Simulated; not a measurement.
Compare A (`FC[S][GaH2]`) with its isomer B (`[F][GaH][CH2]S`).

Gas-phase electronic energies from the program, PBE0-D4/def2-TZVP geometries. CCSD(T)/CBS adds triple-zeta CCSD(T) − MP2 to the extrapolated MP2 energy (def2 sets, frozen cores). DFT in def2-TZVPP. B3LYP here is the variant with VWN-RPA as its local correlation; programs differ in this. For Ga outer-core shells are correlated without core-valence functions, which leaves a few kJ/mol of doubt a bond. Scalar relativity is left out up to krypton. Each species was taken in one conformer, which may not be the lowest. Close contacts that the SMILES don't draw, and that count in the energies: S···Ga 2.77 Å in `[F][GaH][CH2]S`.

Which isomer does CCSD(T)/CBS put lower? Give the gap. (An estimate is asked.)

Computed: B, by 81.6 kJ/mol.

Give E(B) − E(A) in kJ/mol with CCSD(T)/def2-TZVPP, B2PLYP, PBE-D4, r2SCAN-D4, CCSD/def2-TZVPP, B3LYP-D4, HF/def2-TZVPP. (An estimate is asked.)

The calculation gave: CCSD(T)/def2-TZVPP -81.8, B2PLYP -77.9, PBE-D4 -69.2, r2SCAN-D4 -74.7, CCSD/def2-TZVPP -80.9, B3LYP-D4 -70.6, HF/def2-TZVPP -64.4. None reverses the order clearly.

Does the order hold for the free energy at 298.15 K (harmonic terms from PBE0-D4)? (Estimate.)

Computed: Yes: G(B) − G(A) = -83.4 kJ/mol, for one conformer each. Modes under 60 cm⁻¹, often nearly free rotors, make the harmonic entropy too high.

Largest T1 diagnostic: 0.013.

In def2-TZVPP, CCSD(T) changes the Hartree–Fock value by −17.3 kJ/mol (the triples alone add −0.9 kJ/mol) and MP2 changes it by −26.2 kJ/mol. Leaving LDA and LC-ωPBE aside and taking each functional with its dispersion term where it has one, the values, not all of them listed here, spread over 10.8 kJ/mol, from PBE-QIDH to B97M-V.

Wall times of runs on species here (8 atoms): PBE-D4/def2-TZVPP single point (2 runs), 1.6 to 2 s each; PBE0-D4/def2-TZVPP single point (2 runs), 1.9 to 2.5 s each; r2SCAN-D4/def2-TZVPP single point (2 runs), 2.9 to 4.2 s each; B97M-V/def2-TZVPP single point (2 runs), 6 to 8.5 s each; PBE0-D4/def2-TZVP relaxation (2 runs), 54 to 67 s each; PBE0-D4/def2-TZVP vibrational analysis (2 runs), 73 to 93 s each. They ran on 4 threads of Arm Neoverse V1 or Arm Neoverse V2. The hosts were shared with other jobs. The program was a development build.
